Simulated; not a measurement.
An input meant for cis-HfMe2(moe)2 (C8H20HfO4) (charge 0, singlet).

A further run on cis-HfMe2(moe)2 (C₈H₂₀HfO₄).

```yaml
crystal:
  periodic: [false, false, false]
  atoms:
    - {symbol: Hf, position_ang: [-0.106349, -0.646797, 0.944932]}
    - {symbol: C, position_ang: [-0.068524, -0.764398, 3.175922]}
    - {symbol: H, position_ang: [0.849917, -1.264805, 3.539003]}
    - {symbol: H, position_ang: [-0.928942, -1.331785, 3.577964]}
    - {symbol: H, position_ang: [-0.094484, 0.236683, 3.650742]}
    - {symbol: C, position_ang: [2.095058, -0.045127, 0.712189]}
    - {symbol: H, position_ang: [2.451986, 0.478672, -0.194365]}
    - {symbol: H, position_ang: [2.655222, -1.003216, 0.749885]}
    - {symbol: H, position_ang: [2.469592, 0.536835, 1.578450]}
    - {symbol: O, position_ang: [-2.024165, -0.116940, 0.634243]}
    - {symbol: C, position_ang: [-2.603285, 1.135974, 0.552857]}
    - {symbol: C, position_ang: [-1.603581, 2.090116, -0.080339]}
    - {symbol: O, position_ang: [-0.322932, 1.731411, 0.468220]}
    - {symbol: C, position_ang: [0.656208, 2.750412, 0.313991]}
    - {symbol: H, position_ang: [-2.877073, 1.513301, 1.561626]}
    - {symbol: H, position_ang: [-3.532924, 1.132067, -0.052878]}
    - {symbol: H, position_ang: [-1.820861, 3.147711, 0.153586]}
    - {symbol: H, position_ang: [-1.559067, 1.971669, -1.181171]}
    - {symbol: H, position_ang: [0.838800, 2.960435, -0.756054]}
    - {symbol: H, position_ang: [0.315222, 3.675437, 0.809209]}
    - {symbol: H, position_ang: [1.581298, 2.394111, 0.777739]}
    - {symbol: O, position_ang: [-0.078116, -2.561608, 0.448801]}
    - {symbol: C, position_ang: [-0.299647, -3.127432, -0.801560]}
    - {symbol: C, position_ang: [0.422197, -2.300166, -1.852013]}
    - {symbol: O, position_ang: [0.086663, -0.937611, -1.583978]}
    - {symbol: C, position_ang: [0.680044, -0.024398, -2.481380]}
    - {symbol: H, position_ang: [-1.383930, -3.153604, -1.037556]}
    - {symbol: H, position_ang: [0.073159, -4.169819, -0.847382]}
    - {symbol: H, position_ang: [0.112865, -2.571706, -2.880069]}
    - {symbol: H, position_ang: [1.520593, -2.420797, -1.764013]}
    - {symbol: H, position_ang: [1.780332, -0.129490, -2.490263]}
    - {symbol: H, position_ang: [0.292314, -0.172606, -3.506013]}
    - {symbol: H, position_ang: [0.422441, 0.987503, -2.140323]}
basis:
  gaussian: {orbitals: def2-SVP, fitting: {mean_field: cc-pVTZ-jkfit}}
hamiltonian: {xc: {name: wB97}, pseudopotentials: {relativity: none}}
accuracy: high
scf: {lower_state_search: off}
```

```sh
$ dft run in.yaml --threads 4 --pin off --events-out ev --progress --plain --max-ram 6963MiB
```

Shortened log:

```
Functional definition: wB97
Error: [file] the basis set cc-pVTZ-JKFIT has no functions for Hf
```

In the def2 sets Hf takes a core potential; there is no spin–orbit coupling.

The calculation behind this (33 atoms in its input) lasted 0.1 s of wall time on 4 threads of Arm Neoverse V1. The host was shared, so the time is rough. The program was a development build.
